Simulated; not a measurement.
The numbers below are computed, except where a source is named.
Isoelectronic series with 12 electrons, all held in the configuration [Ne] 3s2, which need not be the ground one along the series. Code: a radial shooting solver on a logarithmic mesh with Libxc functionals. Model: Dirac Kohn-Sham, BLYP, spin-unpolarised, spherical densities, finite nucleus; Fermi nuclear charge, rms radius of each element as measured or else 0.836 A^(1/3) + 0.57 fm. Total energies (hartree) and orbital eigenvalues (Ry):

| ion | E (hartree) | 3s1/2 | 2p3/2 | 2p1/2 |
|---|---|---|---|---|
| Mg | -200.41795 | -0.33606 | -3.41245 | -3.43375 |
| Ca8+ | -658.41898 | -13.14013 | -36.54570 | -36.82398 |
| Ni16+ | -1393.87571 | -40.74796 | -102.0889 | -103.4130 |
| Kr24+ | -2413.84036 | -83.24969 | -199.8393 | -203.9358 |
| Ru32+ | -3728.84085 | -141.1560 | -329.9595 | -339.9447 |
| Te40+ | -5353.29877 | -215.2175 | -492.7222 | -513.6611 |
| Nd48+ | -7306.4715 | -306.4574 | -688.4894 | -728.1200 |
| Er56+ | -9613.7813 | -416.2402 | -917.7094 | -987.4176 |
| Os64+ | -12309.2080 | -546.3905 | -1180.915 | -1297.107 |
| Po72+ | -15438.3771 | -699.3605 | -1478.725 | -1664.835 |
| U80+ | -19063.3936 | -878.4838 | -1811.844 | -2101.416 |
| Fm88+ | -23274.6261 | -1088.528 | -2181.041 | -2622.781 |
| Hs96+ | -28201.3148 | -1336.258 | -2587.164 | -3253.623 |
| Lv104+ | -34039.3871 | -1631.615 | -3031.110 | -4034.926 |

Timing: 14 timed runs behind this took 0.07 to 0.09 s of wall time each (median 0.08 s), on one thread (processor not recorded).
